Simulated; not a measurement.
The numbers below are computed, except where a source is named.
Kinetic energies: the exact non-interacting value of the Kohn-Sham orbitals and orbital-free approximations, in hartree. Species: N [He] 2s2 2p3; Ge3+ [Ar] 3d10 4s1; Hf4+ [Xe] 4f14; At2+ [Hg] 6p3. Level of theory: non-relativistic Kohn-Sham, exchange-only LDA, spin-polarised, spherical densities, point nucleus (a radial shooting solver on a logarithmic mesh with Libxc functionals). Every spin shell is full or empty, so the densities are truly spherical. Functionals are evaluated on that one density, not self-consistently.

exact: N 53.7093; Ge3+ 2068.97; Hf4+ 14307.5; At2+ 21251.7
Thomas-Fermi: N 48.764; Ge3+ 1940.9; Hf4+ 13616; At2+ 20292
TF + vW: N 92.193; Ge3+ 2939.9; Hf4+ 18868; At2+ 27659
TF + vW/9: N 53.589; Ge3+ 2051.9; Hf4+ 14199; At2+ 21111
TF + vW/5: N 57.450; Ge3+ 2140.7; Hf4+ 14666; At2+ 21766
LC94: N 53.747; Ge3+ 2067.6; Hf4+ 14301; At2+ 21259
revAPBEK: N 54.133; Ge3+ 2074.2; Hf4+ 14327; At2+ 21292
Thakkar: N 53.794; Ge3+ 2057.8; Hf4+ 14192; At2+ 21084
Pearson: N 51.988; Ge3+ 2043.6; Hf4+ 14175; At2+ 21080
LKT: N 77.757; Ge3+ 2540.5; Hf4+ 16671; At2+ 24556
PG1: N 74.032; Ge3+ 2442.2; Hf4+ 16150; At2+ 23826
Ernzerhof: N 54.360; Ge3+ 2059.7; Hf4+ 14231; At2+ 21154

Timing: 4 timed runs behind this took 0.14 to 0.42 s of wall time each, on one thread (processor not recorded).
